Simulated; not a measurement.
`F[SiH2]NC[SiH3]` + `[BH2][GaH][CH3]` → `[BH2][GaH][CH2][SiH2]F` + `NC[SiH3]`  (formal exchange of groups at the Si–N bond)

Program: an electronic-structure code. Geometries: PBE0-D4/def2-TZVP. ΔE: electronic, gas phase. CCSD(T)/CBS is the MP2 limit (def2-TZVPP, def2-QZVPP) plus CCSD(T) − MP2 in def2-TZVPP, frozen cores. DFT in def2-TZVPP. B3LYP here is the variant with VWN-RPA as its local correlation; programs differ in this. For Ga outer-core shells are correlated without core-valence functions, which leaves a few kJ/mol of doubt a bond. Scalar relativity is left out up to krypton. One conformer a species, not always the lowest.

**Question.** Is it downhill or uphill in electronic energy at CCSD(T)/CBS, and by how much? (Estimate.)

**Answer.** The calculation gave: Uphill: ΔE = +0.47 eV.

**Question.** What do these levels give: ωB97X-V, B2PLYP, PBE, r2SCAN, B3LYP, HF/def2-TZVPP, MP2/def2-TZVPP, SCS-MP2/def2-TZVPP, CCSD/def2-TZVPP, CCSD(T)/def2-TZVPP, HF/def2-QZVPP, HF/CBS(def2)? (Best estimate.)

**Answer.** The calculation gave: ωB97X-V 0.46, B2PLYP 0.50, PBE 0.40, r2SCAN 0.42, B3LYP 0.52, HF/def2-TZVPP 0.68, MP2/def2-TZVPP 0.47, SCS-MP2/def2-TZVPP 0.51, CCSD/def2-TZVPP 0.50, CCSD(T)/def2-TZVPP 0.47, HF/def2-QZVPP 0.69, HF/CBS(def2) 0.69 eV.

Largest T1 diagnostic among the species: 0.013.

In def2-TZVPP, CCSD(T) changes the Hartree–Fock value by −0.21 eV (the triples alone add −0.04 eV) and MP2 changes it by −0.21 eV. From PBE to PBE0 (25 % exact exchange), in def2-TZVPP and without D4, ΔE moves by +0.03 eV.

Wall-clock times of runs on species here (9 to 13 atoms): PBE0-D4/def2-TZVPP single point (4 runs), 1.9 to 5.5 s each on 2 to 4 threads; PBE0-D4/def2-TZVP vibrational analysis (2 runs), 81 s to 1.7 min each on 2 threads. They ran on various AMD EPYC, Arm Neoverse and Intel Xeon processors. The hosts were shared, so the times are rough. The program was a development build.
